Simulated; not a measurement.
Results of a calculation; reference values are marked as such.
The neptunium ion Np3+, configuration [Rn] 5f4 (the NIST ground configuration).

Code: a radial shooting solver on a logarithmic mesh with Libxc functionals. Model: Dirac Kohn-Sham, AM05, spin-unpolarised, spherical densities, point nucleus; open shells fill j = l - 1/2 first.

Energy parts (hartree):
total: -28864.4012
kinetic: 35635.2126
electron-nucleus: -74697.6217
Hartree: 10671.9901
exchange-correlation: -473.9822

Orbitals (lengths in bohr, moments of r in powers of bohr; r(90%) holds 90 % of the orbital's charge):
orbital  occ.  eigenvalue (hartree)  r(90%)   <1/r>  small-component weight
1s1/2       2             -4368.749  0.0249   125.5                1.31e-01
2s1/2       2             -819.9905  0.0880   31.77                3.09e-02
2p1/2       2             -790.8766  0.0762   31.64                3.10e-02
2p3/2       4             -642.5044  0.0899   23.07                2.61e-02
3s1/2       2             -208.3448   0.214   11.53                1.06e-02
3p1/2       2             -195.1458   0.206   11.42                1.06e-02
3p3/2       4             -160.8624   0.232   9.154                9.12e-03
3d3/2       4             -140.1029   0.207   9.060                9.02e-03
3d5/2       6             -133.1882   0.214   8.608                8.66e-03
4s1/2       2             -54.04226   0.451   4.944                3.87e-03
4p1/2       2             -48.08884   0.453   4.830                3.77e-03
4p3/2       4             -39.09264   0.505   4.047                3.20e-03
4d3/2       4             -29.65312   0.512   3.870                3.00e-03
4d5/2       6             -28.00469   0.528   3.710                2.86e-03
4f5/2       6             -15.58071   0.534   3.449                2.52e-03
4f7/2       8             -15.14700   0.542   3.389                2.47e-03
5s1/2       2             -12.74433   0.922   2.203                1.26e-03
5p1/2       2             -10.41327   0.966   2.090                1.16e-03
5p3/2       4              -8.24592    1.08   1.797                9.68e-04
5d3/2       4              -4.84441    1.23   1.575                7.73e-04
5d5/2       6              -4.52265    1.27   1.515                7.29e-04
6s1/2       2              -2.66523    2.03  0.9307                3.09e-04
6p1/2       2              -1.98300    2.28  0.8281                2.49e-04
6p3/2       4              -1.61798    2.59  0.7122                1.94e-04
5f5/2       4              -1.00053    2.14  0.9905                3.37e-04
5f7/2       0              -0.96381    2.20  0.9660                3.22e-04
6d3/2       0              -0.83982    3.60  0.5158                1.03e-04
6d5/2       0              -0.80738    3.72  0.4969                9.65e-05
7s1/2       0              -0.80500    4.55  0.3962                6.85e-05
7p1/2       0              -0.63383    5.26  0.3426                5.29e-05
7p3/2       0              -0.56583    5.81  0.3074                4.45e-05

The highest occupied level is 5f5/2 at -27.226 eV. For comparison, the ionisation energy in NIST's Atomic Spectra Database is 33.8 eV (semi-empirical). In exact Kohn-Sham theory the highest level is minus the ionisation energy, but local and semilocal functionals leave it too shallow, through self-interaction and a potential that decays too fast; potentials with the right tail come closer. The density falls to 0.001 e/bohr^3 at r = 3.56 bohr. Summed over all electrons, <r^2> = 51.51 bohr^2, which gives a Langevin (diamagnetic) susceptibility term of -40.8 x 10^-6 cm^3/mol.

Beside tabulated values, note that spin-unpolarised runs miss the spin-polarisation part of the exchange energy of open shells.

Run time: the calculation behind this needed 0.32 s on one thread (processor not recorded).
